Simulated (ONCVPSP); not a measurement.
**B (Z = 5): ONCV pseudisation with Wu-Cohen, scalar-relativistic reference atom.**

The input file (ONCVPSP 4.0.1):

```
# ATOM AND REFERENCE CONFIGURATION
# atsym  z   nc   nv     iexc    psfile
  B 5.00    1    2  -118130      upf
#
#   n    l    f
    1    0    2.00
    2    0    2.00
    2    1    1.00
#
# PSEUDOPOTENTIAL AND OPTIMIZATION
# lmax
    2
#
#   l,   rc,      ep,       ncon, nbas, qcut
    0    1.50    0.00    4    9    4.70
    1    2.95    0.00    4    6    4.60
    2    2.60    0.45    4    8    4.10
#
# LOCAL POTENTIAL
# lloc, lpopt,  rc(5),   dvloc0
    4    5    1.05   -1.00
#
# VANDERBILT-KLEINMAN-BYLANDER PROJECTORs
# l, nproj, debl
    0    2    3.20
    1    2    3.50
    2    2    1.20
#
# MODEL CORE CHARGE
# icmod, fcfact, rcfact
    1    0.70    0.00
#
# LOG DERIVATIVE ANALYSIS
# epsh1, epsh2, depsh
   -2.00    5.00    0.02
#
# OUTPUT GRID
# rlmax, drl
    6.00    0.01
#
# TEST CONFIGURATIONS
# ncnf
    4
# nvcnf
#   n    l    f
    2
    2    0    2.00
    2    1    0.00
#
    2
    2    0    1.00
    2    1    0.00
#
    2
    2    0    2.00
    2    1    0.50
#
    2
    2    0    1.00
    2    1    1.00
#
```

Command:

```bash
oncvpsp.x < B.dat > B.out
```

Output (shortened: citation, most of the input echo, consistency checks and plot data are left out):

```
ONCVPSP  (Optimized Norm-Conservinng Vanderbilt PSeudopotential)
scalar-relativistic version 4.0.1

test_data: must have ncon+3 <= nbas <= ncon+5, l=   1
 for nproj=2
ERROR: test_data found   1 ERROR; stopping
```

The run stopped because the input breaks a rule of the program on the basis size: nbas must lie between ncon + 3 and ncon + 5.

The run took about 0.01 s on one core of a shared server CPU.
